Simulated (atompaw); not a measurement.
## americium: PAW (atompaw) pseudisation with PBEsol, non-relativistic reference atom.

| Property | Result |
| --- | --- |
| Element | Am |
| Generator | atompaw 4.2.0.5 |
| Type | PAW |
| Functional | PBEsol |
| Relativity | non-relativistic |
| Frozen core | [Xe] 4f14 5d10 5f7 |
| Valence charge | 10 |
| Reference configuration | 6s2 6p6 6d1 7s1 7p0 |
| Partial waves | 6s (bound): rc 2.50 bohr; 7s (bound): rc 3.00 bohr; 6p (bound): rc 2.80 bohr; 7p (bound, empty): rc 3.00 bohr; 6d (bound): rc 2.60 bohr; 6d channel at 0.6 Ry: rc 3.00 bohr |
| Local potential | vpsmatchnc scheme with l = 3 at 0 Ry, radius 2.40 bohr |
| Core correction | smooth core density matched at 2.70 bohr |
| Augmentation charge | sinc compensation charge, radius 2.50 bohr; PAW radius 3.00 bohr; waves and projectors: custom rrkj vanderbiltortho |

All-electron outer shells of the reference configuration (PBEsol, non-relativistic, ld1.x):

```csv
shell,level (eV),outermost node (bohr),outermost maximum (bohr)
5d,-114.12,0.41,0.75
6s,-34.14,0.84,1.47
6p,-19.82,0.88,1.62
5f,-7.58,0.40,0.91
7s,-2.65,1.97,4.30
6d,-1.62,1.01,2.36
7p,-0.98,2.30,5.66
```

Task: Does the generator finish with these settings?

Result: No. atompaw 4.2.0.5 stopped with "atompaw: The overlap operator has at least one negative eigenvalue!": the overlap operator built from these waves and projectors is not positive definite.

The atompaw run behind this lasted 1.6 s of wall time on one thread (processor not recorded).
